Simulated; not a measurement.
`O=C=[N][AlH][F]`. Total charge 0; spin multiplicity 1.

```xyz
6

O    -2.793   -0.299   -0.761
C    -1.676   -0.194   -0.451
N    -0.528   -0.092   -0.131
Al    1.156    0.096    0.326
F     1.878    1.532   -0.004
H     1.964   -1.044    1.021
```

(1) List the harmonic frequencies (cm⁻¹, unscaled) at PBE0-D4/def2-TZVP. (An estimate is asked.)

(2) Is this a minimum?

(3) Give the ideal-gas thermochemistry at 298.15 K and 1 bar (rigid rotor, harmonic oscillator; point group Cs, symmetry number 1).

Answers

(1) Computed: 43, 84, 249, 489, 570, 645, 657, 664, 869, 1513, 2027, 2405.

(2) Yes, all 12 modes are real.

(3) Zero-point energy 61.1 kJ/mol; H(298) − E = 78.8 kJ/mol; entropy 329.2 J/(mol·K), of which translation 164.8, rotation 109.6, vibration 54.7; G(298) − E = -19.3 kJ/mol. Modes under 100 cm⁻¹ are hindered rotations or soft bends, so the harmonic entropy is rough.

Wall-clock times of runs on this molecule (6 atoms): PBE0-D4/def2-TZVP relaxation, 35 s; PBE0-D4/def2-TZVP vibrational analysis, 80 s. They ran on 2 threads of AMD EPYC 7R13. The hosts were shared with other jobs. The program was a development build.
